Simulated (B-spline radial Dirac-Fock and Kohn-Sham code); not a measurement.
Electron momentum distribution of Lr²³⁺: Compton profiles

System: the Lr²³⁺ ion, [Xe] 4f14 5d10 5f1 6s1.

The run's input, task.json:

```json
{"items": [{
  "Z": 103,
  "q": 23,
  "cfg": [[1, 0, 2], [2, 0, 2], [2, 1, 6], [3, 0, 2], [3, 1, 6], [3, 2, 10], [4, 0, 2], [4, 1, 6], [4, 2, 10], [4, 3, 14], [5, 0, 2], [5, 1, 6], [5, 2, 10], [5, 3, 1], [6, 0, 1]],
  "A": 266,
  "rrms": 5.9465,
  "do": ["scatter"],
  "s": [0.0, 0.05, 0.1, 0.15, 0.2, 0.25, 0.3, 0.35, 0.4, 0.45, 0.5, 0.6, 0.7, 0.8, 0.9, 1.0, 1.1, 1.2, 1.4, 1.6, 1.8, 2.0, 2.5, 3.0, 3.5, 4.0, 5.0, 6.0],
  "pz": [0, 0.1, 0.15, 0.21, 0.31, 0.46, 0.67, 0.98, 1.4, 2.1, 3.1, 4.5, 6.5, 9.6, 14.0, 20.0, 30.0, 44.0, 64.0, 93.0, 140.0],
  "hv_scatter": [5000, 8047.8, 10000, 17479.3, 20000, 50000, 200000, 1000000]
}]}
```

Command: `python xray_run.py task.json out`

Method: the impulse approximation on Dirac-Fock densities. Computed with a radial finite-basis atomic code. pz is in atomic units of momentum; subshell profiles are per electron, for a selection of subshells; open shells are spread over both j values by their weights.

```tsv
pz	J total	J 3s1/2	J 4p3/2	J 4f5/2	J 6s1/2
0	4.763	0.0491	0.0669	0.0381	0.291
0.21	4.752	0.0491	0.0669	0.0381	0.284
0.31	4.740	0.0490	0.0669	0.0381	0.276
0.46	4.714	0.0490	0.0669	0.0381	0.259
0.67	4.664	0.0488	0.0669	0.0381	0.228
0.98	4.568	0.0485	0.0669	0.0381	0.173
1.4	4.414	0.0480	0.0667	0.0381	0.106
2.1	4.125	0.0466	0.0657	0.0381	0.0519
3.1	3.588	0.0438	0.0621	0.0380	0.0457
4.5	2.711	0.0387	0.0515	0.0378	0.0196
6.5	1.940	0.0300	0.0303	0.0359	0.00812
9.6	1.310	0.0173	0.00901	0.0278	0.00292
14	0.7194	0.00673	0.00529	0.0137	0.00109
20	0.3700	0.00375	0.00306	0.00385	0.000348
30	0.1547	0.00303	0.000450	0.000423	0.000104
44	0.05960	0.000791	0.000340	2.65e-05	3.80e-05
64	0.02154	0.000125	0.000130	1.08e-06	4.09e-06
93	0.007891	0.000105	2.34e-05	< 1e-6	3.00e-06
140	0.002559	5.15e-05	2.32e-06	< 1e-6	1.52e-06
```

J(0) = 4.763. The 5d5/2 subshell gives the largest part, 13 %.

Mean momentum ⟨p⟩ by subshell (a.u.): 1s1/2 142, 2s1/2 50.0, 2p1/2 64.2, 2p3/2 47.3, 3s1/2 24.1, 3p1/2 28.6, 3p3/2 23.6, 3d3/2 28.3, 3d5/2 27.0, 4s1/2 13.0, 4p1/2 14.7, 4p3/2 12.7, 4d3/2 14.4, 4d5/2 13.8, 4f5/2 15.3, 4f7/2 15.1, 5s1/2 7.07, 5p1/2 7.67, 5p3/2 6.83, 5d3/2 7.30, 5d5/2 7.07, 5f5/2 7.19, 5f7/2 7.10, 6s1/2 4.40.
